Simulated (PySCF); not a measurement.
# Predicted spectroscopic data

Theory: geometry: GFN2-xTB, NMR shieldings at PBE0/pcSseg-1/GIAO, spin–spin couplings from B3LYP/pcJ-1 (spin–dipole term left out of most H,H and C,H couplings), in PySCF 2.14 (equivalent nuclei averaged, gas phase, one conformer, no relativistic terms).

References, each an isolated molecule treated in the same way: TMS for 1H (σ = 31.72 ppm) and 13C (σ = 186.93 ppm). Multiplet labels drop J under 1 Hz and among equivalent protons, and merge close values. Unscaled 3J(H,H) run several per cent high. Splittings of carbon signals by F and P are missing where no couplings were computed. Where no couplings were computed, multiplicities follow the n + 1 count of equivalent neighbours, and m marks all less simple cases (inequivalent or close neighbours, rings, F or P nearby). Shifts are as computed. Against solution values, carbons near 30 ppm lie about +3 ppm off and those near 130 ppm about +5 ppm. Of 1211 compounds with measured shifts, 218 miss one by over three times the rms of a fit or turn the order of signals round; such compounds aren't used in these exercises. OH and NH positions are gas-phase values without hydrogen bonding to other molecules.

**1.** `CC/N=C(/C)CF`, C$_{5}$H$_{10}$FN. 1H NMR (500 MHz, computed): δ 5.15 (m, 2H), 3.02 (q, 2H), 2.28 (s, 3H), 1.47 (t, 3H). 13C{1H} NMR (computed): δ 173.5 (C), 85.0 (CH2), 46.1 (CH2), 27.0 (CH3), 20.9 (CH3).

**2.** SMILES C[C@@H]1[C@H](N)C[C@H]1F, C$_{5}$H$_{10}$FN. 1H NMR (500 MHz, computed): δ 4.76 (m, 1H), 3.32 (m, 1H), 2.78 (m, 1H), 2.56 (m, 1H), 1.78 (m, 1H), 1.15 (d, 3H), 0.60 (br s, 2H). 13C{1H} NMR (computed): δ 95.6, 45.3, 45.2, 44.6, 14.2.

**3.** `C1(C#C)(C#N)C=C1`, C$_{6}$H$_{3}$N. 1H NMR (500 MHz, computed): δ 7.15 (s, 2H), 1.48 (s, 1H). 13C{1H} NMR (computed): δ 125.6, 118.1, 87.9, 73.8, 2.6.

Wall-clock times: PBE0/pcSseg-1 NMR shielding (3 runs, 10 to 17 atoms), 17 to 43 s each; B3LYP/pcJ-1 indirect spin-spin coupling (10 atoms), 37 s. They ran on one thread of Intel Xeon Platinum 8259CL or Intel Xeon at 2.7 GHz (where recorded). This isn't a like-for-like benchmark. Some hosts were shared, so the times are rough.
